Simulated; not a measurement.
Exchange energies: the exact (Fock) value of the Kohn-Sham orbitals and density-functional approximations, as 100 (|E| - |E exact|)/|E exact|, negative where the magnitude is too small. Species: F2+ [He] 2s2 2p3; Tc2+ [Kr] 4d5; Sb49+ [He]; Li2+ 1s1; Zn [Ar] 3d10 4s2. All-electron calculation, non-relativistic Kohn-Sham, exchange-only PBE, spin-polarised, spherical densities, point nucleus. Program: a radial shooting solver on a logarithmic mesh with Libxc functionals. Every spin shell is full or empty, so the densities are truly spherical. Functionals are evaluated on that one density, not self-consistently.

| functional | F2+ | Tc2+ | Sb49+ | Li2+ | Zn |
|---|---|---|---|---|---|
| exact (hartree) | -9.17876 | -123.996 | -31.6401 | -0.930964 | -69.3876 |
| LDA | -10.25 | -5.19 | -14.21 | -14.16 | -5.61 |
| B88 | -0.16 | +0.02 | -0.85 | -0.73 | +0.46 |
| PBE | -0.84 | -0.45 | -2.06 | -1.94 | -0.02 |
| PBEsol | -4.39 | -2.41 | -6.31 | -6.21 | -2.31 |
| revPBE | -0.05 | -0.28 | -0.60 | -0.47 | +0.19 |
| RPBE | +0.18 | -0.22 | -0.38 | -0.24 | +0.28 |
| PW91 | -0.46 | -0.02 | -1.77 | -1.64 | +0.42 |
| OPTX | -0.06 | +1.06 | -0.59 | -0.49 | +1.06 |
| G96 | -0.09 | +0.32 | -0.39 | -0.30 | +0.68 |
| APBE | +0.49 | +0.33 | -0.53 | -0.39 | +0.89 |
| revTPSS | -0.16 | -0.89 | +0.01 | +0.07 | -0.39 |
| r2SCAN | -0.10 | -0.07 | +0.02 | +0.08 | +0.27 |
| Tao-Mo | +0.15 | -0.77 | +0.02 | +0.11 | -0.22 |

Cost: 5 timed runs behind this took 0.06 to 0.2 s of wall time each (median 0.1 s), on one thread (processor not recorded).
